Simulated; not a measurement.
Reactions of H$_{9}$N$_{3}$Si$_{2}$, SMILES `N[SiH2]N[SiH2]N`.

Program: an electronic-structure code. Geometries: PBE0-D4/def2-TZVP. ΔE: electronic, gas phase. CCSD(T)/CBS is the MP2 limit (def2-TZVPP, def2-QZVPP) plus CCSD(T) − MP2 in def2-TZVPP, frozen cores. This one scheme is used for every species, atoms too. For atomizations the MP2-based limit and the directly extrapolated one differ by several kJ/mol either way, and by 10 to 25 for some Ge, Se and Sn compounds, so smaller differences from it don't rank the levels. DFT in def2-TZVPP. Open shells (•) are unrestricted, without spin–orbit coupling. Spin–orbit coupling would lower the free atoms: a little for Si. Each species was taken in one conformer, which may not be the lowest.

```
                                                               reaction  r2SCAN-D4 (kJ/mol)  CCSD/CBS(def2) (kJ/mol)
                `N[SiH2]N[SiH2]N` + `C=CS` → `C=CS[SiH2]N` + `N[SiH2]N`                   0                        6
                                 `N[SiH2]N[SiH2]N` → `N[SiH](N)N[SiH3]`                 -10                       -8
    `N[SiH2]N[SiH2]N` + `N[SiH](N)F` → `N[SiH2]N[SiH](N)F` + `N[SiH2]N`                  -2                        1
                     `N[SiH2]N[SiH2]N` + HCl → `N[SiH2]N[SiH2]Cl` + NH₃                 -54                      -51
                             `N[SiH2]N[SiH2]N` → H• + `N[SiH]N[SiH2]N`•                 383                      412
  `N[SiH2]N[SiH2]N` + `N[SiH](O)Cl` → `N[SiH2]O[SiH](N)Cl` + `N[SiH2]N`                 -56                      -55
`N[SiH2]N[SiH2]N` + `N[Si](O)(F)F` → `N[SiH2]O[Si](N)(F)F` + `N[SiH2]N`                 -57                      -57
                                `N[SiH2]N[SiH2]N` → 9 H• + 3 N• + 2 Si•                4728                     4716
`N[SiH2]N[SiH2]N` + `N[Si](F)(F)S` → `N[SiH2]S[Si](N)(F)F` + `N[SiH2]N`                 -12                       -4
`N[SiH2]N[SiH2]N` + `N[Si](O)(O)O` → `N[SiH2]O[Si](N)(O)O` + `N[SiH2]N`                 -59                      -56
```

Task: Give the CCSD(T)/CBS values in the same order. (An estimate is asked.)

Result: The calculation gave: 4, -9, 0, -52, 410, -54, -56, 4777, -6, -56 kJ/mol.

Largest T1 diagnostic: 0.013, for `N[SiH]N[SiH2]N`•.

Wall-clock times of runs on species here (2 to 15 atoms): PBE0-D4/def2-TZVPP single point (19 runs), 0.2 to 6 s each on 2 to 4 threads, plus one NVIDIA H100 GPU for 6 of the runs; CCSD(T)/def2-QZVPP single point (4 runs), 0.95 s to 5.6 min each on 2 to 4 threads, plus one NVIDIA H100 GPU for one of the runs; CCSD(T)/def2-TZVPP single point (19 runs), 0.25 s to 17 min each on 2 to 4 threads, plus one NVIDIA H100 GPU for 7 of the runs; PBE0-D4/def2-TZVP vibrational analysis (10 runs), 1.5 s to 4 min each on 2 to 4 threads. They ran on various AMD EPYC, Arm Neoverse and Intel Xeon processors (where recorded). Some hosts and some GPUs were shared, and the program was a development build.
